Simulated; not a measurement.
Reaction (ligand exchange at a Ge–O bond): `CC[O][GeH3]` + `N[SiH](O)F` → `O[SiH](F)[NH][GeH3]` + `CCO`

Gas-phase electronic energies from the program, PBE0-D4/def2-TZVP geometries. CBS: MP2 limit from def2 TZ/QZ plus the TZ coupled-cluster correction, frozen cores. This one scheme is used for every species. For Ge outer-core shells are correlated without core-valence functions, which leaves a few kJ/mol of doubt a bond. Scalar relativity is left out up to krypton. One conformer a species, not always the lowest.

`CC[O][GeH3]`:

Z-matrix (Å, degrees):
```
C
C 1 1.509
H 1 1.092 2 110.4
H 1 1.093 2 110.6 3 120.2
H 1 1.092 2 110.4 3 -119.7
O 2 1.412 1 109.0 3 59.8
H 2 1.101 1 109.9 3 -61.5
H 2 1.101 1 109.9 3 -178.9
Ge 6 1.779 2 118.0 1 179.7
H 9 1.542 6 109.0 2 -60.0
H 9 1.542 6 109.1 2 59.8
H 9 1.531 6 105.0 2 179.9
```

`N[SiH](O)F`:

Cartesian coordinates in Å:
```
N 0.819 -0.598 -0.616
Si -0.522 0.276 -0.045
O -0.569 0.260 1.583
F -0.318 1.744 -0.637
H 1.233 -0.376 -1.506
H 0.966 -1.561 -0.364
H -1.866 -0.168 -0.457
H 0.257 0.423 2.043
```

`O[SiH](F)[NH][GeH3]`:

Z-matrix (Å, degrees):
```
Si
F 1 1.597
N 1 1.698 2 106.8
O 1 1.631 2 112.3 3 120.6
H 1 1.473 2 106.5 3 -125.2
Ge 3 1.845 1 127.1 2 155.9
H 3 1.009 1 117.9 2 -32.2
H 4 0.959 1 118.1 2 -65.4
H 6 1.539 3 109.8 1 -70.6
H 6 1.537 3 110.1 1 49.7
H 6 1.535 3 106.5 1 170.0
```

`CCO`:

```xyz
9

C     0.765   -0.491    0.086
C    -0.454    0.371    0.334
O    -0.934    0.993   -0.841
H     1.138   -0.915    1.022
H     1.564    0.095   -0.372
H     0.528   -1.325   -0.583
H    -0.207    1.188    1.016
H    -1.246   -0.222    0.813
H    -1.154    0.307   -1.476
```

```csv
species,CCSD(T)/CBS(def2) energy (Eh)
`CC[O][GeH3]`,-2232.20346
`N[SiH](O)F`,-521.31725
`O[SiH](F)[NH][GeH3]`,-2598.63258
`CCO`,-154.88256
```

Problem. Work out ΔE.

Solution. ΔE = (-2598.63258) + (-154.88256) − (-2232.20346) − (-521.31725) = 0.00557 Eh = +0.15 eV.

Largest T1 diagnostic among the species: 0.012.

From BLYP to BHLYP (50 % exact exchange), in def2-TZVPP and without D4, ΔE moves by −0.04 eV. Leaving LDA and LC-ωPBE aside and taking each functional with its dispersion term where it has one, the values, not all of them listed here, spread over 0.09 eV, from HSE06-D4 to B97M-V. In def2-TZVPP, CCSD(T) changes the Hartree–Fock value by −0.05 eV (the triples alone add −0.00 eV) and MP2 changes it by −0.04 eV.

Wall times of runs on species here (8 to 12 atoms): PBE0-D4/def2-TZVPP single point (4 runs), 2.2 to 6 s each on 2 to 4 threads; B97M-V/def2-TZVPP single point (4 runs), 5.5 to 13 s each on 2 to 4 threads; CCSD(T)/def2-TZVPP single point (4 runs), 3.2 s to 4.1 min each on 2 to 4 threads, plus one NVIDIA H100 GPU for 2 of the runs; PBE0-D4/def2-TZVP vibrational analysis (4 runs), 63 s to 2.9 min each on 2 to 4 threads, plus one NVIDIA H100 GPU for one of the runs. They ran on AMD EPYC 7R13 or Arm Neoverse V1 (where recorded). Some hosts and some GPUs were shared with other jobs. The program was a development build.
